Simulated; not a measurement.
Reactions of `CC=C(F)[SeH]`.

Gas-phase electronic energies from the program, PBE0-D4/def2-TZVP geometries. CBS: MP2 limit from def2 TZ/QZ plus the TZ coupled-cluster correction, frozen cores. This one scheme is used for every species. Double bonds are as drawn, so ΔE can hold a change between cis and trans. DFT in def2-TZVPP. B3LYP here is the variant with VWN-RPA as its local correlation; programs differ in this. Triplets are unrestricted, without spin–orbit coupling. For Se outer-core shells are correlated without core-valence functions, which leaves a few kJ/mol of doubt a bond. Scalar relativity is left out up to krypton. Each species was taken in one conformer, which may not be the lowest.

```
                                                          reaction  ωB97M-V (kJ/mol)  B2PLYP (kJ/mol)  B3LYP-D4 (kJ/mol)
 `C/C=C(\F)[SeH]` + `[SiH3]B1CN1` → `[SiH3]B1NC1[SeH]` + `C/C=C\F`               -10              -11                -12
              `C/C=C(\F)[SeH]` → `[CH2]` (triplet) + `C=C(F)[SeH]`               449              438                440
`C/C=C(\F)[SeH]` + `C[NH][AlH2]` → `C[N](C)[AlH2]` + `C=C(F)[SeH]`                39               40                 37
           `C/C=C(\F)[SeH]` + `[ZnH2]` → `C/C=[C](/F)[ZnH]` + H₂Se               -32              -34                -31
```

Problem. Give the CCSD(T)/CBS values in the same order. (Estimate.)

Solution. The program gave: -13, 447, 40, -36 kJ/mol.

Largest T1 diagnostic: 0.016, for `[ZnH2]`.

Wall-clock times of runs on species here (3 to 12 atoms): PBE0-D4/def2-TZVPP single point (11 runs), 0.5 to 6 s each; B97M-V/def2-TZVPP single point (9 runs), 1.1 to 16 s each; PBE0-D4/def2-TZVP relaxation (11 runs), 2.4 s to 1.7 min each; PBE0-D4/def2-TZVP vibrational analysis (9 runs), 1.9 s to 5.2 min each. They ran on 2 to 4 threads of various AMD EPYC and Arm Neoverse processors (where recorded). Some hosts were shared with other jobs. The program was a development build.
